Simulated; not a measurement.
Consider the ligand exchange at the Si–C bond: `[SiH3][CH](S)[SbH2]` + `O[SiH]` → `[SiH]O[SiH3]` + `S[CH2][SbH2]`.

Gas-phase electronic energies from the program, PBE0-D4/def2-TZVP geometries. CCSD(T)/CBS adds triple-zeta CCSD(T) − MP2 to the extrapolated MP2 energy (def2 sets, frozen cores). This one scheme is used for every species. DFT in def2-TZVPP. B3LYP here is the variant with VWN-RPA as its local correlation; programs differ in this. HSE06 is defined as in plane-wave codes. Elements past krypton have def2 core potentials. For Sb outer-core shells are correlated without core-valence functions, which leaves a few kJ/mol of doubt a bond. Each species was taken in one conformer, which may not be the lowest.

`[SiH3][CH](S)[SbH2]`:

```xyz
11

Si    1.620    0.470   -0.161
C    -0.248    0.513    0.051
S    -1.002    0.376   -1.579
Sb   -0.818   -1.018    1.497
H     2.253    0.887    1.119
H     2.048    1.394   -1.244
H     2.052   -0.911   -0.496
H    -0.524    1.462    0.522
H    -2.219   -0.058   -1.210
H    -2.485   -0.834    1.146
H    -0.677   -2.280    0.356
```

`O[SiH]`:

Z-matrix (Å, degrees):
```
O
Si 1 1.657
H 1 0.961 2 114.2
H 2 1.532 1 94.4 3 180.0
```

`[SiH]O[SiH3]`:

Cartesian coordinates in Å:
```
Si 2.080 -0.757 0.426
O 0.506 -0.872 -0.037
Si -0.866 0.026 -0.237
H 2.092 0.759 0.743
H -0.604 1.438 0.146
H -1.275 -0.047 -1.661
H -1.933 -0.546 0.620
```

`S[CH2][SbH2]`:

```xyz
8

S     0.441   -1.845   -0.341
C     0.453   -0.049   -0.236
Sb   -1.613    0.644   -0.201
H     1.771   -2.047   -0.345
H     0.919    0.395   -1.117
H     0.952    0.299    0.666
H    -1.130    2.258    0.101
H    -1.792    0.346    1.473
```

| level | ΔE (kcal/mol) | difference from CCSD(T)/CBS |
| --- | --- | --- |
| LDA (SPW92) | -17.5 | 3.5 |
| PBE-D4 | -18.2 | 2.8 |
| revPBE-D4 | -18.0 | 3.0 |
| BLYP-D4 | -21.7 | -0.7 |
| r2SCAN-D4 | -21.1 | -0.1 |
| B97M-V | -22.7 | -1.7 |
| PBE0-D4 | -19.7 | 1.3 |
| r2SCANh-D4 | -21.4 | -0.4 |
| BHLYP-D4 | -24.6 | -3.6 |
| CAM-B3LYP-D4 | -24.0 | -3.0 |
| ωB97X-V | -22.1 | -1.1 |
| ωB97M-V | -21.7 | -0.7 |
| B2PLYP | -23.7 | -2.7 |
| PBE-QIDH | -21.2 | -0.2 |
| PBE | -19.6 | 1.4 |
| revPBE | -20.4 | 0.6 |
| r2SCAN | -21.4 | -0.4 |
| PBE0 | -20.9 | 0.1 |
| B3LYP | -25.0 | -4.0 |
| r2SCANh | -21.8 | -0.8 |
| r2SCAN0 | -22.3 | -1.3 |
| HSE06 | -20.9 | 0.1 |
| BHLYP | -26.8 | -5.8 |
| CAM-B3LYP | -25.3 | -4.3 |
| LC-ωPBE | -21.7 | -0.7 |
| RPA@PBE/def2-TZVPP | -21.6 | -0.6 |
| HF/def2-SVP | -27.8 | -6.8 |
| MP2/def2-SVP | -19.8 | 1.2 |
| CCSD/def2-SVP | -21.4 | -0.4 |
| CCSD(T)/def2-SVP | -20.3 | 0.7 |
| HF/def2-TZVPP | -30.3 | -9.3 |
| MP2/def2-TZVPP | -20.8 | 0.2 |
| SCS-MP2/def2-TZVPP | -22.8 | -1.8 |
| CCSD/def2-TZVPP | -23.0 | -2.0 |
| CCSD(T)/def2-TZVPP | -21.6 | -0.6 |
| HF/def2-QZVPP | -30.7 | -9.7 |
| MP2/def2-QZVPP | -20.6 | 0.4 |
| SCS-MP2/def2-QZVPP | -22.6 | -1.6 |
| MP2/CBS(def2) | -20.2 | 0.8 |
| CCSD/CBS(def2) | -22.5 | -1.5 |
| CCSD(T)/CBS | -21.0 | 0 |

Largest T1 diagnostic among the species: 0.016.

The D4 term adds +2.2 kcal/mol with B3LYP and +1.2 kcal/mol with PBE0; it sums over pairs of atoms, weighted by their polarisabilities, and B3LYP, whose exchange is more repulsive, gets the larger term. From PBE to PBE0 (25 % exact exchange), in def2-TZVPP and without D4, ΔE moves by −1.4 kcal/mol. Leaving LDA and LC-ωPBE aside and taking each functional with its dispersion term where it has one, the values spread over 6.6 kcal/mol, from BHLYP-D4 to revPBE-D4. LDA lies +2.0 kcal/mol from PBE without D4.

CCSD(T)/CBS has its own doubt, a few kJ/mol and more with outer-core shells, so smaller differences from it don't rank the levels.

Wall times of runs on species here (4 to 11 atoms): revPBE-D4/def2-TZVPP single point (4 runs), 0.3 to 3 s each; PBE0-D4/def2-TZVPP single point (4 runs), 0.3 to 4.7 s each; LC-wPBE/def2-TZVPP single point (3 runs), 0.4 to 3.8 s each; wB97X-V/def2-TZVPP single point (4 runs), 0.95 to 12 s each; wB97M-V/def2-TZVPP single point (4 runs), 1.2 to 18 s each; PBE0-D4/def2-TZVP vibrational analysis (4 runs), 6 s to 3.7 min each. They ran on 2 to 4 threads of Arm Neoverse V1 or Arm Neoverse V2 (where recorded). Some hosts were shared, and the program was a development build.
